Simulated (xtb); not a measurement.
xtb input (GFN2-xTB):

```bash
xtb mol.xyz --gfn 2 --ohess tight --chrg -1 --uhf 1
```
mol.xyz:
```
4

Se    -1.01322184     0.50380620     0.50708908
Se     0.96715622     0.54499735    -0.54141876
H     -1.69117422    -0.53062506    -0.34800364
H      1.68312342    -0.48914632     0.25000243
```

End of the output:

```
   ------------------------------------------------------------------------
    298.15    0.604462E-02    0.179686E-01    0.351808E-01   -0.172123E-01
   ------------------------------------------------------------------------

         :::::::::::::::::::::::::::::::::::::::::::::::::::::
         ::                  THERMODYNAMIC                  ::
         :::::::::::::::::::::::::::::::::::::::::::::::::::::
         :: total free energy          -7.631524497070 Eh   ::
         ::.................................................::
         :: total energy               -7.614312221580 Eh   ::
         :: zero point energy           0.011923951469 Eh   ::
         :: G(RRHO) w/o ZPVE           -0.029136226960 Eh   ::
         :: G(RRHO) contrib.           -0.017212275491 Eh   ::
         :::::::::::::::::::::::::::::::::::::::::::::::::::::

optimized geometry written to: xtbopt.xyz

           -------------------------------------------------
          | TOTAL ENERGY               -7.614312221580 Eh   |
          | TOTAL ENTHALPY             -7.596343652135 Eh   |
          | TOTAL FREE ENERGY          -7.631524497070 Eh   |
          | GRADIENT NORM               0.000138503882 Eh/α |
          | HOMO-LUMO GAP               4.967300996393 eV   |
           -------------------------------------------------

------------------------------------------------------------------------
------------------------------------------------------------------------
 total:
 SCF:
 ANC optimizer:
 analytical hessian:
```
